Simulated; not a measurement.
What each rung costs, and what it gives

Saddle point of CH5F2NSi, closed shell (CH₅F₂NSi ([CH3][NH2][Si]([F])[F]) → CH₃F₂NSi ([CH3][N][Si]([F])[F]) + H₂; bonds formed: H2–H5; dative contacts that become bonds: Si1–N3; bonds broken: H2–N3, N3–H5), PBE0-D4/def2-TZVP structure:

Si1  (-0.508, 1.599, 0.086)
H2  (1.069, -0.131, 0.860)
N3  (0.155, 0.038, 0.295)
C4  (-0.517, -1.196, -0.110)
H5  (1.865, -0.440, 0.120)
F6  (0.487, 2.600, 0.827)
F7  (-0.527, 2.091, -1.433)
H8  (-0.948, -1.101, -1.106)
H9  (-1.302, -1.466, 0.598)
H10  (0.225, -1.994, -0.138)
(Å)

Barriers are electronic and count from the start structure reached by relaxing down the imaginary mode.

Computed with an electronic-structure code (basis: as named in each row); correlated methods freeze the cores. B3LYP uses VWN-RPA correlation. Extrapolation: Hartree–Fock as exp(−7.88 √X), correlation as X^−2.97.

Times are rough, for one single point on 4 threads of a shared host (Intel Xeon Platinum 8259CL).

The estimate by CCSD(T) at an estimated basis limit (MP2 extrapolated from triple and quadruple zeta, plus CCSD(T) − MP2 in triple zeta) is 3.395 eV.

```csv
method,basis,time (s),barrier (eV),method less estimate
HF,STO-3G,under 1,6.544,3.149
PBE-D4,STO-3G,under 1,3.393,-0.002
SPW92,def2-SVP,under 1,3.258,-0.136
PBE-D4,def2-SVP,1,3.334,-0.060
B3LYP-D4,6-31G,1,4.428,1.034
PBE0-D4,def2-SVP,1,3.920,0.525
SPW92,def2-TZVPP,2,3.099,-0.296
PBE-D4,def2-TZVPP,2,3.177,-0.217
BLYP-D4,def2-TZVPP,3,3.149,-0.245
BHLYP-D4,def2-TZVPP,3,4.217,0.823
PBE0-D4,def2-TZVPP,3,3.708,0.314
B3LYP-D4,def2-TZVPP,3,3.587,0.193
r2SCAN-D4,def2-TZVPP,4,3.329,-0.066
wB97M-V,def2-SVP,4,4.393,0.999
CAM-B3LYP-D4,def2-TZVPP,4,4.028,0.634
r2SCAN0-D4,def2-TZVPP,4,3.787,0.392
PBE-QIDH,def2-TZVPP,6,3.932,0.537
B97M-V,def2-TZVPP,6,3.390,-0.005
wB97X-V,def2-TZVPP,7,4.296,0.901
B2PLYP,def2-TZVPP,7,3.623,0.228
CCSD(T),def2-SVP,8,3.671,0.277
wB97M-V,def2-TZVPP,8,4.193,0.798
RPA on PBE,def2-TZVPP,14,3.501,0.107
MP2,def2-QZVPP,61,3.646,0.252
CCSD(T),def2-TZVPP,170,3.408,0.013
```

All methods are single points on the PBE0-D4 structures.

The T1 diagnostic stays at or below 0.023. The restricted Hartree–Fock reference is unstable towards an unrestricted one at one or more of these structures. The program raised a doubt about the electronic state. A large double-excitation amplitude points to some diradical character; no triplet was computed.

Labels in which every atom is bracketed show which atoms are joined, not bond orders.
